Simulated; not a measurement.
Reactions of CH$_{5}$ClOSSi (`O[SiH](S)CCl`).

Computed with an electronic-structure code on PBE0-D4/def2-TZVP structures; ΔE is electronic, products minus reactants. CCSD(T)/CBS adds triple-zeta CCSD(T) − MP2 to the extrapolated MP2 energy (def2 sets, frozen cores). This one scheme is used for every species. Functionals use def2-TZVPP. Scalar relativity is left out up to krypton. One conformer a species, not always the lowest.

| reaction | PBE-D4 (kJ/mol) | PBE0-D4 (kJ/mol) | ωB97M-V (kJ/mol) |
| --- | --- | --- | --- |
| `O[SiH](S)CCl` + CH₃SH → `CS[SiH](O)S` + `CCl` | -70 | -70 | -65 |
| `O[SiH](S)CCl` + H–F → `O[SiH](F)CCl` + H₂S | -74 | -77 | -90 |
| `O[SiH](S)CCl` + `[CH3][ZnH]` → `[CH3][Zn][CH2]Cl` + `O[SiH2]S` | 18 | 20 | 22 |
| `O[SiH](S)CCl` → `CCl` + `O[Si]S` | 131 | 148 | 136 |
| `O[SiH](S)CCl` + H–F → `FCCl` + `O[SiH2]S` | 75 | 80 | 78 |
| `O[SiH](S)CCl` + NH₃ → `N[SiH](O)S` + `CCl` | -57 | -62 | -65 |
| `O[SiH](S)CCl` + HCl → `O[SiH](S)Cl` + `CCl` | -102 | -105 | -105 |
| `O[SiH](S)CCl` + NH₃ → `N[SiH](O)CCl` + H₂S | 8 | 5 | -3 |

Question: Give the CCSD(T)/CBS values in the same order. (Best estimate.)

Answer: the program gave: -67, -85, 14, 144, 90, -64, -104, -1 kJ/mol.

Largest T1 diagnostic: 0.015, for `O[Si]S`.

Wall times of runs on species here (2 to 11 atoms): PBE0-D4/def2-TZVPP single point (17 runs), 0.15 to 5.5 s each; PBE0-D4/def2-TZVP relaxation (16 runs), 0.6 to 51 s each. They ran on 2 to 4 threads of various AMD EPYC, Arm Neoverse and Intel Xeon processors (where recorded). Some hosts were shared with other jobs. The program was a development build.
